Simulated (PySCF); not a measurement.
Species: Ag(PMe3)(OH), C3H10AgOP (singlet state).
Bonds: Ag1–P2, Ag1–O15, P2–C3, P2–C4, P2–C5. Hydrogens: H6, H7, H8 on C3; H9, H10, H11 on C4; H12, H13, H14 on C5; H16 on O15.

Computed by this run: PBE0-D3(BJ)/def2-SVP geometry optimisation, gas phase, def2 core potentials past Kr in PySCF; density fitting, grid level 1; the optimiser is geomeTRIC in internal coordinates, started from a GFN2-xTB structure with every atom displaced at random (about 0.03 Å).

Step 0: E = -18592.6749 eV
```
atom  x, y, z in Å  |  force x, y, z in eV/Å
Ag1     0.1051   -0.1416   -2.3780   -0.283   0.237  -0.237
P2     -0.0097   -0.0254    0.0172    0.910   0.574  -0.651
C3     -0.6607    1.5372    0.7519    6.160   0.262   1.180
C4     -0.9415   -1.2349    0.8791   -4.431   0.162   1.425
C5      1.5850   -0.2532    0.8844   -1.199   1.267   1.807
H6     -0.5960    1.4898    1.8588   -0.196  -0.104  -0.280
H7     -1.5888    1.7262    0.4384   -4.261   0.973  -1.500
H8      0.0773    2.3868    0.4390   -1.405  -1.250   0.327
H9     -2.0778   -1.1140    0.6159    1.798  -0.273   0.020
H10    -0.7099   -2.2523    0.6665    0.519  -1.139  -0.404
H11    -1.0131   -1.1079    1.9956    0.662   0.061  -0.646
H12     2.0334   -1.2006    0.6783    0.472  -0.906  -0.397
H13     2.2068    0.5730    0.5763    0.806   0.342  -0.113
H14     1.3886   -0.1686    2.0150    0.346  -0.115  -1.375
O15    -0.1263    0.1268   -4.3750   -1.843   2.220   3.254
H16     0.2932   -0.3751   -4.9969    1.945  -2.312  -2.409
```

Question: Estimate the geometry and energy of step 1. (The exact step hangs on the optimiser's Hessian estimate; all steps are aligned on step 0, rigid shifts and turns removed.)

Answer: E = -18593.5003 eV, largest force 0.883 eV/Å
```
atom  x, y, z in Å  |  force x, y, z in eV/Å
Ag1     0.0623   -0.0986   -2.3054   -0.150   0.088   0.449
P2     -0.0167   -0.0229    0.0373    0.460   0.029  -0.353
C3     -0.6206    1.5498    0.7550    0.295  -0.128   0.073
C4     -1.0490   -1.2644    0.8646   -0.741  -0.262   0.401
C5      1.6190   -0.2056    0.8614   -0.295   0.097   0.133
H6     -0.5776    1.5003    1.8538   -0.193  -0.019   0.031
H7     -1.6353    1.7714    0.4036   -0.059   0.033   0.026
H8      0.0575    2.3523    0.4404   -0.031   0.121  -0.160
H9     -2.1070   -1.1417    0.5724    0.159   0.087  -0.221
H10    -0.7787   -2.2975    0.6025    0.200   0.083  -0.058
H11    -1.0490   -1.1546    1.9626    0.272  -0.004  -0.015
H12     2.0638   -1.1773    0.6100    0.050   0.014  -0.081
H13     2.2919    0.6067    0.5471   -0.021  -0.103  -0.118
H14     1.4869   -0.1410    1.9512    0.044  -0.044   0.097
O15    -0.1300    0.1349   -4.2475   -0.133   0.170  -0.300
H16     0.3481   -0.4459   -4.8427    0.142  -0.162   0.093
```

The energy changes by -0.8254 eV. The first-order estimate −F·Δx gives -1.5846 eV and the mean of the old and new forces, exact on a quadratic surface, -0.8379 eV. The step makes an angle of 68° with the force vector and moves no atom by more than 0.178 Å.

What follows is the cost of the whole optimisation. Time: 92 s; peak memory 0.64 GiB. Hardware: an Arm Neoverse V1 with one thread, no GPU, shared host.
